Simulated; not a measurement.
Calculated with an electronic-structure code (gas phase, PBE0-D4/def2-TZVP geometries, no zero-point term in ΔE). CBS: MP2 limit from def2 TZ/QZ plus the TZ coupled-cluster correction, frozen cores. DFT in def2-TZVPP. B3LYP here is the variant with VWN-RPA as its local correlation; programs differ in this. One conformer a species, not always the lowest.

Reaction (ligand exchange at the Si–S bond): `N[SiH2]S[SiH](N)F` + `CBO` → `CBO[SiH](N)F` + `N[SiH2]S`

CCSD(T)/CBS gives -7.5 kcal/mol.

Question: Another level gave -8.3 kcal/mol. Which?
A. MP2/def2-TZVPP
B. B3LYP/def2-TZVPP
C. SCS-MP2/def2-TZVPP
D. HF/def2-TZVPP

Answer: C. SCS-MP2/def2-TZVPP -8.3, B3LYP -10.2, MP2/def2-TZVPP -6.4, HF/def2-TZVPP -14.8 kcal/mol.

Largest T1 diagnostic among the species: 0.012.

The D4 term adds +3.0 kcal/mol with B3LYP and +1.7 kcal/mol with PBE0; it sums over pairs of atoms, weighted by their polarisabilities, and B3LYP, whose exchange is more repulsive, gets the larger term. From PBE to PBE0 (25 % exact exchange), in def2-TZVPP and without D4, ΔE moves by −1.2 kcal/mol. In def2-TZVPP, CCSD(T) changes the Hartree–Fock value by +7.1 kcal/mol (the triples alone add +1.4 kcal/mol) and MP2 changes it by +8.4 kcal/mol.

CCSD(T)/CBS has its own doubt, a few kJ/mol and more with outer-core shells, so smaller differences from it don't rank the levels.

Wall-clock times of runs on species here (8 to 13 atoms): PBE0-D4/def2-TZVPP single point (4 runs), 1.2 to 2.8 s each on 2 threads, plus one NVIDIA H100 GPU for 2 of the runs; PBE0-D4/def2-TZVP vibrational analysis (2 runs), 39 to 75 s each on 2 threads. They ran on AMD EPYC 7R13 or Arm Neoverse V1 (where recorded). Some hosts and some GPUs were shared, and the program was a development build.
